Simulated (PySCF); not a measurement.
**Calculated NMR data**

Theoretical values (PySCF): geometry from GFN2-xTB, shieldings: GIAO PBE0/pcSseg-1. Isolated molecule, rapidly exchanging positions averaged, single conformer, no relativistic terms.

References, each an isolated molecule treated in the same way: ¹H (σref 31.72) and ¹³C (σref 186.93) vs TMS. Splittings of carbon signals by F and P are missing where no couplings were computed. Where no couplings were computed, multiplicities follow the n + 1 count of equivalent neighbours, and m marks all less simple cases (inequivalent or close neighbours, rings, F or P nearby). Shifts are as computed. Against solution values, carbons near 30 ppm lie about +3 ppm off and those near 130 ppm about +5 ppm; carbons on Cl a further +6 ppm. Of 1211 compounds with measured shifts, 218 miss one by over three times the rms of a fit or turn the order of signals round; such compounds aren't used in these exercises. Carbons bonded to Cl come out too deshielded.

**1.** `CP(C)C(F)=C(F)F`, C4H6F3P. ¹H NMR (600 MHz, computed): δ 1.31 (m, 6H). ¹³C{¹H} NMR (computed): δ 169.3 (C), 138.7 (C), 13.2 (CH3).

**2.** `C[Si@H]1C=CC(F)=C1`, C5H7FSi. ¹H NMR (600 MHz, computed): δ 6.97 (m, 1H), 6.44 (m, 1H), 5.07 (m, 1H), 4.86 (m, 1H), 0.36 (d, 3H). ¹³C{¹H} NMR (computed): δ 180.8, 150.8, 142.8, 101.9, -5.9.

**3.** SMILES CO/C(=C\Cl)C(=O)Cl, C4H4Cl2O2. ¹H NMR (600 MHz, computed): δ 7.31 (s, 1H), 4.40 (s, 3H). ¹³C{¹H} NMR (computed): δ 168.0, 153.7, 125.1, 60.2.

**4.** `C=C(C)Pc1ccccn1`, C8H10NP. ¹H NMR (600 MHz, computed): δ 8.83 (m, 1H), 7.76 (m, 1H), 7.60 (m, 1H), 7.18 (m, 1H), 5.64 (m, 1H), 5.61 (m, 1H), 4.78 (m, 1H), 2.74 (m, 3H). ¹³C{¹H} NMR (computed): δ 173.6, 155.0, 154.8, 141.3, 130.1, 125.6, 125.6, 27.1.

Time and hardware: 4 timed runs behind this (PBE0/pcSseg-1 NMR shielding; inputs of 12 to 20 atoms) took 21 to 80 s of wall time each, on one thread of various Arm Neoverse processors. The hosts were shared with other jobs.
